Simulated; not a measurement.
Species: the astatine ion At3+. Configuration: [Xe] 4f14 5d8 6s2 6p2 5f2 (not the ground configuration). Calculated with a radial shooting solver on a logarithmic mesh with Libxc functionals: non-relativistic Kohn-Sham, PBE, spin-unpolarised, spherical densities, point nucleus; relativity is left out, which matters for an element this heavy. Some entries of the table are withheld. Estimate them.

| orbital | occ. | eigenvalue (eV) | <r> (bohr) |
|---|---|---|---|
| 1s | 2 | -85200.35 | 0.01780 |
| 2s | 2 | -14522.96 | 0.07474 |
| 2p | 6 | -14008.14 | 0.06309 |
| 3s | 2 | -3556.066 | 0.1874 |
| 3p | 6 | -3309.000 | (1) |
| 3d | 10 | -2847.822 | 0.1549 |
| 4s | 2 | -855.1723 | 0.4064 |
| 4p | 6 | -744.9334 | 0.4079 |
| 4d | 10 | -540.7313 | 0.4090 |
| 4f | 14 | (2) | 0.4088 |
| 5s | 2 | -188.4983 | 0.8732 |
| 5p | 6 | -149.1529 | 0.9229 |
| 5d | 8 | -82.7742 | (3) |
| 6s | 2 | -45.0119 | (4) |
| 6p | 2 | -34.6028 | 2.221 |
| 5f | 2 | -18.5719 | 2.012 |

Answer. 
(1) 3p <r> (bohr): 0.1781
(2) 4f eigenvalue (eV): -261.7232
(3) 5d <r> (bohr): 1.072
(4) 6s <r> (bohr): 1.979

Time and hardware: the run behind this took 0.14 s on one thread (processor not recorded).
